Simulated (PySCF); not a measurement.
An unknown gives this computed stick spectrum. Method: TDDFT wB97X-D/def2-SVPD, vertical, gas phase, core orbitals frozen in the response (PySCF). Geometries: GFN2-xTB, one conformer each.

```tsv
state	ν̃ (cm⁻¹)	f	main configurations (H = HOMO, L = LUMO)
S1	47160	0.120	H→L (87%)
S2	49990	0.0030	H→L+1 (79%)
S3	50740	0.0067	H-2→L (83%), H-2→L+1 (9%)
S4	55680	0.018	H→L+2 (67%), H→L+3 (14%)
S5	56770	0.049	H-1→L (73%), H-1→L+1 (8%)
S6	60440	0.0097	H-3→L+1 (39%), H-3→L (22%), H-1→L+1 (20%)
S7	61500	0.0029	H→L+4 (40%), H→L+3 (17%), H-3→L (16%)
S8	62180	0.0034	H-3→L (47%), H-3→L+1 (20%), H→L+4 (20%)
```

**Question.** Which candidate is it? All have the formula C5H7NO2Si.
A. `C=NC1=CCOC(=O)[SiH2]1`
B. `CO[C@@H](C#N)[SiH2]C=C=O`
C. `C=Cc1nocc1O[SiH3]`
D. `C[C@@H]1[SiH2]Oc2conc21`
E. `C=NC1=C[SiH2]OC(=O)C1`

**Answer.** D. Its S1, at 5.85 eV, is the highest among the candidates; the nearest of the others has S1 at 5.37 eV. S1 is HOMO→LUMO (87%). Löwdin shares by element: HOMO carbon 47% or more, oxygen 33% (atoms not listed hold the other 20%); LUMO carbon 29% or more, nitrogen 21%, oxygen 12% or more (atoms not listed hold the other 38%). At the same level the other candidates give, for their lowest levels:
- `C=Cc1nocc1O[SiH3]`: 5.37 eV (f 0.231); 5.73 eV (f 0.096); 5.81 eV (f 0.004); 6.22 eV (f 0.003); 7.10 eV (f 0.117); T1 3.45 eV; HOMO -8.90, LUMO 0.48 eV
- `C=NC1=C[SiH2]OC(=O)C1`: 4.33 eV (f 0.059); 5.59 eV (f 0.031); 5.84 eV (f 0.065); 6.34 eV (f 0.099); 6.70 eV (f 0.197); T1 3.35 eV; HOMO -9.04, LUMO 0.04 eV
- `C=NC1=CCOC(=O)[SiH2]1`: 4.46 eV (f 0.022); 4.70 eV (f 0.006); 5.55 eV (f 0.115); 6.12 eV (f 0.020); 6.39 eV (f 0.017); T1 3.55 eV; HOMO -8.87, LUMO 0.54 eV
- `CO[C@@H](C#N)[SiH2]C=C=O`: 4.21 eV (f 0.001); 6.64 eV (f 0.018); 6.88 eV (f 0.018); 6.96 eV (f 0.008); 7.06 eV (f 0.005); T1 3.93 eV; HOMO -9.35, LUMO 0.55 eV
Triplets come from the Tamm–Dancoff approximation.

Time and hardware: 5 timed runs behind this (TDDFT wB97X-D/def2-SVPD; inputs of 16 atoms) took 70 s to 2.1 min of wall time each (median 2 min), on one thread of Arm Neoverse N1 or Arm Neoverse V2. The hosts were shared with other jobs.
